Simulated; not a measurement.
Two isomers of CH4F2O2Si: A = `CO[Si](O)(F)F`, B = `OC(F)O[SiH2]F`.

Gas-phase electronic energies from the program, PBE0-D4/def2-TZVP geometries. CBS: MP2 limit from def2 TZ/QZ plus the TZ coupled-cluster correction, frozen cores. DFT in def2-TZVPP. B3LYP here is the variant with VWN-RPA as its local correlation; programs differ in this. One conformer a species, not always the lowest.

A:

```xyz
10

C     1.0368    0.9594    0.8073
O     0.2781   -0.2137    0.5784
Si   -0.5886   -0.5371   -0.7381
O    -1.4362   -1.8900   -0.5330
F    -1.5182    0.7001   -1.0718
F     0.3148   -0.7384   -2.0139
H     1.3685    0.9462    1.8456
H     0.4373    1.8582    0.6381
H     1.9147    0.9861    0.1563
H    -1.8072   -2.0707    0.3310
```

B:

```xyz
10

O     2.0699    0.9743    0.2443
C     1.0691    0.2732   -0.3323
F     1.3451   -1.0806   -0.3017
O    -0.1186    0.4733    0.3356
Si   -1.5247   -0.3567    0.1467
F    -1.9877   -0.2564   -1.3746
H     2.0150    0.8511    1.1999
H     1.0074    0.5613   -1.3841
H    -1.3755   -1.7881    0.4690
H    -2.4999    0.3487    0.9971
```

(1) Which isomer does CCSD(T)/CBS put lower? Give the gap. (Best estimate.)

(2) Give E(B) − E(A) in kcal/mol with MP2/def2-TZVPP, CCSD/def2-TZVPP, PBE0-D4, B2PLYP, B3LYP, B3LYP-D4, ωB97M-V. (An estimate is asked.)

Largest T1 diagnostic: 0.012.

Results:

(1) The calculation gave: A, by 84.2 kcal/mol.

(2) The calculation gave: MP2/def2-TZVPP 84.9, CCSD/def2-TZVPP 83.1, PBE0-D4 78.4, B2PLYP 82.3, B3LYP 80.2, B3LYP-D4 80.8, ωB97M-V 80.5. None reverses the order clearly.

From PBE to PBE0 (25 % exact exchange), in def2-TZVPP and without D4, E(B) − E(A) moves by +3.1 kcal/mol.

Wall-clock times of runs on species here (10 atoms): PBE0-D4/def2-TZVPP single point (2 runs), 2.2 to 2.4 s each; B3LYP-D4/def2-TZVPP single point (2 runs), 3.3 to 3.4 s each; B97M-V/def2-TZVPP single point, 8 s; PBE0-D4/def2-TZVP relaxation (2 runs), 30 to 35 s each; PBE0-D4/def2-TZVP vibrational analysis, 2 min; CCSD(T)/def2-TZVPP single point (2 runs), 2.6 to 3.2 min each. They ran on 4 threads of Arm Neoverse V2 or Intel Xeon Platinum 8488C. The hosts were shared, and the program was a development build.
